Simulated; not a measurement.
Born–Oppenheimer molecular dynamics of CH2BNOS (7 atoms, charge 0, multiplicity 1). It starts from a relaxed structure.

Computed with RKS PBE/def2-SVP.

```yaml
ensemble: NVE (velocity Verlet)
time_step: 0.5 fs
steps_asked: 300
starting_velocities_drawn_for: 1000 K
masses: H 2.014 u
seed: 374397
```

Frames 5 fs apart, positions in Å, forces in eV/Å.

Velocities at 20.0 fs (Å/ps):

```
S -0.22 2.93 1.51
B -0.93 -5.28 -6.00
N -3.63 -2.75 3.79
C 6.44 2.48 5.93
O -0.24 -4.03 -6.11
H -0.45 -2.43 -6.08
H -2.40 20.59 1.11
```

```xyz
7
Properties=species:S:1:pos:R:3:forces:R:3 time_fs=20.0 energy_less_start_eV=0.422 T=349
S -1.682 1.198 0.390 -2.49 1.79 -0.23
B -0.415 0.110 0.134 1.49 -0.75 0.81
N 0.413 -0.346 -1.008 0.26 -0.43 -0.28
C 1.136 -0.668 -0.006 1.61 -0.67 2.10
O 0.374 -0.335 1.258 0.82 -0.69 -2.22
H -2.025 1.347 -0.937 0.09 -0.02 0.35
H 2.225 -1.107 0.179 -1.78 0.76 -0.54
7
Properties=species:S:1:pos:R:3:forces:R:3 time_fs=25.0 energy_less_start_eV=0.264 T=594
S -1.691 1.218 0.396 -1.32 0.80 -0.49
B -0.410 0.079 0.115 -0.38 0.54 0.91
N 0.401 -0.365 -0.991 1.74 -1.02 -0.23
C 1.170 -0.657 0.038 -3.44 1.11 -0.33
O 0.380 -0.361 1.214 1.24 -0.83 -0.38
H -2.020 1.335 -0.939 0.06 0.03 0.38
H 2.163 -0.982 0.162 2.10 -0.64 0.14
7
Properties=species:S:1:pos:R:3:forces:R:3 time_fs=30.0 energy_less_start_eV=0.198 T=695
S -1.710 1.245 0.399 -0.17 -0.05 0.31
B -0.411 0.060 0.113 -1.50 1.23 -0.04
N 0.416 -0.400 -0.980 0.87 -0.53 -0.83
C 1.157 -0.631 0.078 1.23 -0.45 -1.88
O 0.403 -0.398 1.167 0.33 -0.49 2.86
H -2.011 1.326 -0.906 -0.16 0.12 -0.53
H 2.255 -0.898 0.150 -0.60 0.16 0.12
7
Properties=species:S:1:pos:R:3:forces:R:3 time_fs=35.0 energy_less_start_eV=0.258 T=603
S -1.731 1.271 0.404 0.09 -0.29 -0.11
B -0.440 0.064 0.112 0.03 0.13 -0.30
N 0.445 -0.444 -0.982 -0.71 0.42 -0.91
C 1.161 -0.611 0.082 3.36 -0.92 -1.84
O 0.430 -0.443 1.159 -1.07 0.29 3.26
H -2.018 1.332 -0.922 -0.09 0.12 -0.15
H 2.316 -0.810 0.154 -1.60 0.25 0.05
7
Properties=species:S:1:pos:R:3:forces:R:3 time_fs=40.0 energy_less_start_eV=0.314 T=517
S -1.752 1.296 0.407 0.20 -0.47 -0.94
B -0.468 0.071 0.106 1.90 -1.17 0.44
N 0.464 -0.481 -0.998 -0.84 0.91 0.03
C 1.215 -0.607 0.052 -3.20 0.19 -0.04
O 0.444 -0.483 1.194 -0.70 0.81 -0.22
H -2.036 1.351 -0.952 0.04 0.11 0.57
H 2.248 -0.701 0.166 2.61 -0.39 0.16
7
Properties=species:S:1:pos:R:3:forces:R:3 time_fs=45.0 energy_less_start_eV=0.386 T=404
S -1.771 1.316 0.404 0.91 -1.01 -0.47
B -0.458 0.054 0.110 1.64 -0.99 0.93
N 0.469 -0.503 -1.014 -0.87 1.01 0.44
C 1.230 -0.602 0.023 -0.07 0.07 1.65
O 0.446 -0.511 1.229 -0.46 1.01 -2.15
H -2.051 1.383 -0.929 -0.06 0.10 -0.01
H 2.368 -0.624 0.186 -1.09 -0.19 -0.41
7
Properties=species:S:1:pos:R:3:forces:R:3 time_fs=50.0 energy_less_start_eV=0.441 T=319
S -1.782 1.329 0.398 1.59 -1.53 0.22
B -0.414 0.018 0.133 0.00 0.12 0.67
N 0.459 -0.508 -1.022 -0.15 0.75 1.20
C 1.235 -0.595 0.021 0.62 0.04 0.83
O 0.442 -0.525 1.234 -0.11 0.81 -1.96
H -2.073 1.427 -0.907 -0.08 0.02 -0.59
H 2.409 -0.574 0.168 -1.88 -0.22 -0.36
7
Properties=species:S:1:pos:R:3:forces:R:3 time_fs=55.0 energy_less_start_eV=0.489 T=246
S -1.783 1.331 0.393 1.60 -1.59 -0.38
B -0.370 -0.016 0.169 -2.02 1.40 -0.50
N 0.447 -0.501 -1.011 0.53 0.40 1.27
C 1.244 -0.588 0.034 -3.40 -0.15 -1.09
O 0.437 -0.527 1.212 0.56 0.22 0.12
H -2.100 1.471 -0.939 0.25 -0.19 0.25
H 2.285 -0.548 0.114 2.49 -0.09 0.33
7
Properties=species:S:1:pos:R:3:forces:R:3 time_fs=60.0 energy_less_start_eV=0.449 T=306
S -1.771 1.321 0.385 1.37 -1.38 -0.32
B -0.370 -0.020 0.194 -2.94 1.92 -1.25
N 0.441 -0.486 -0.982 -0.79 0.39 -1.02
C 1.208 -0.583 0.031 2.23 -0.28 -0.14
O 0.439 -0.526 1.192 0.51 -0.12 2.09
H -2.100 1.494 -0.948 0.37 -0.31 0.41
H 2.342 -0.536 0.088 -0.74 -0.22 0.23
7
Properties=species:S:1:pos:R:3:forces:R:3 time_fs=65.0 energy_less_start_eV=0.262 T=596
S -1.750 1.301 0.375 0.81 -0.81 0.75
B -0.428 0.015 0.195 -0.36 0.31 -0.66
N 0.422 -0.464 -0.967 -1.17 0.59 -1.49
C 1.202 -0.583 0.025 2.08 -0.04 0.79
O 0.448 -0.525 1.199 -0.18 0.43 1.06
H -2.060 1.482 -0.921 0.15 -0.19 -0.50
H 2.358 -0.550 0.089 -1.33 -0.29 0.06
7
Properties=species:S:1:pos:R:3:forces:R:3 time_fs=70.0 energy_less_start_eV=0.340 T=476
S -1.722 1.276 0.370 -0.76 0.60 0.70
B -0.493 0.055 0.180 2.92 -1.94 -0.28
N 0.387 -0.432 -0.974 0.41 0.45 0.65
C 1.224 -0.584 0.030 -4.64 0.48 -0.16
O 0.455 -0.518 1.221 -0.28 0.81 -0.67
H -2.000 1.447 -0.942 0.10 -0.12 -0.32
H 2.272 -0.597 0.101 2.24 -0.28 0.08
7
Properties=species:S:1:pos:R:3:forces:R:3 time_fs=75.0 energy_less_start_eV=0.287 T=558
S -1.701 1.254 0.370 -1.61 1.29 -0.20
B -0.499 0.056 0.159 2.88 -1.91 0.29
N 0.356 -0.393 -0.974 0.63 0.03 0.47
C 1.181 -0.576 0.036 -0.10 0.04 0.26
O 0.458 -0.499 1.235 -0.42 0.59 -1.12
H -1.927 1.396 -0.993 0.12 -0.08 0.57
H 2.338 -0.674 0.115 -1.49 0.04 -0.27
```

Of the whole run (150 fs, mean temperature of the second half 504 K): The conserved energy stayed within 0.27 meV per atom of its start (net change 0.12 meV per atom), so the integration is sound. The temperature averaged 0.50 of the 1000 K drawn at the start: a run that starts near a minimum puts about half its kinetic energy into the potential. A run of 0.15 ps of so small a system gives no equilibrium averages.

Run time: 7.3 min on 1 CPU thread of a shared host.
